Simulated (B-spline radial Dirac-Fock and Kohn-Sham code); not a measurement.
**Magnetic form factor of the 4f shell of Np⁴⁴⁺**

System: the Np⁴⁴⁺ ion, configuration [Kr] 4d10 4f3.

These are calculated numbers from a radial atomic solver; the model is relativistic Hartree-Fock (Dirac-Fock) wave functions, averaged over the configuration. ⟨j_K⟩ is the integral of the 4f radial density with the spherical Bessel function j_K(4πsr), s = sin θ/λ.

Hund's rules give S = 3/2, L = 6, J = 9/2 for 4f3, so g = 0.727, and the dipole approximation is F = ⟨j0⟩ + C₂⟨j2⟩ with C₂ = (2 − g)/g = 1.750.

```
s (Å⁻¹)    ⟨j0⟩    ⟨j2⟩    ⟨j4⟩    ⟨j6⟩  F (dipole)
      0  1.0000  0.0000  0.0000  0.0000      1.0000
   0.05  0.9981  0.0007  0.0000  0.0000      0.9994
    0.1  0.9926  0.0030  0.0000  0.0000      0.9978
   0.15  0.9834  0.0066  0.0000  0.0000      0.9950
    0.2  0.9707  0.0116  0.0001  0.0000      0.9911
   0.25  0.9546  0.0180  0.0001  0.0000      0.9861
    0.3  0.9353  0.0255  0.0003  0.0000      0.9800
   0.35  0.9129  0.0342  0.0005  0.0000      0.9727
    0.4  0.8877  0.0438  0.0008  0.0000      0.9644
   0.45  0.8599  0.0543  0.0012  0.0000      0.9550
    0.5  0.8299  0.0655  0.0018  0.0000      0.9445
    0.6  0.7640  0.0893  0.0036  0.0001      0.9203
    0.7  0.6923  0.1141  0.0064  0.0002      0.8920
    0.8  0.6173  0.1386  0.0102  0.0005      0.8598
    0.9  0.5412  0.1616  0.0151  0.0009      0.8241
      1  0.4661  0.1823  0.0212  0.0015      0.7852
    1.1  0.3938  0.1999  0.0283  0.0024      0.7437
    1.2  0.3258  0.2139  0.0364  0.0037      0.7001
    1.4  0.2065  0.2301  0.0543  0.0076      0.6091
    1.6  0.1129  0.2309  0.0730  0.0133      0.5169
```

Radial moments of the shell: ⟨r²⟩ = 0.1007, ⟨r⁴⟩ = 0.01604, ⟨r⁶⟩ = 0.003723 in powers of bohr.
